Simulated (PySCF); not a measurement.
Al(F)(Me)2(SH2) (C₂H₈AlFS), SMILES S.[CH3][Al]([F])[CH3] (of its parts, which are bonded in the computed structure), neutral, multiplicity 1. Atoms are numbered in the order given.

```xyz
13

Al     0.6402     0.2549    -0.0038
F      1.1610    -0.8372    -1.1924
C      1.1406    -0.1850     1.8367
H      1.0924    -1.2696     2.0363
H      0.4958     0.3221     2.5758
H      2.1770     0.1295     2.0532
C      0.2350     2.0640    -0.6317
H     -0.4227     2.6108     0.0665
H     -0.2525     2.0633    -1.6221
H      1.1562     2.6644    -0.7344
S     -1.7518    -0.6804     0.0244
H     -1.8732    -0.7174    -1.3176
H     -1.3686    -1.9705     0.1024
```
Charge 0, spin multiplicity 1.

Coordinates come from a ωB97X-D3(BJ)/def2-SVP optimisation. The structure was generated by enumeration; whether it is a known compound was not checked.

Vertical ionisation energy (IE) and electron affinity (EA) in eV. Rows of orbital energies are one-electron estimates. Where ΔSCF, EOM or ADC give a negative EA the extra electron is unbound and the value depends on the basis.

```json
[
 {"level": "−ε(HOMO), −ε(LUMO), HF/def2-TZVP (PySCF)", "IE": "10.54", "EA": "-2.66"},
 {"level": "−ε(HOMO), −ε(LUMO), PBE/def2-TZVP (PySCF)", "IE": "6.11", "EA": "1.55"}
]
```
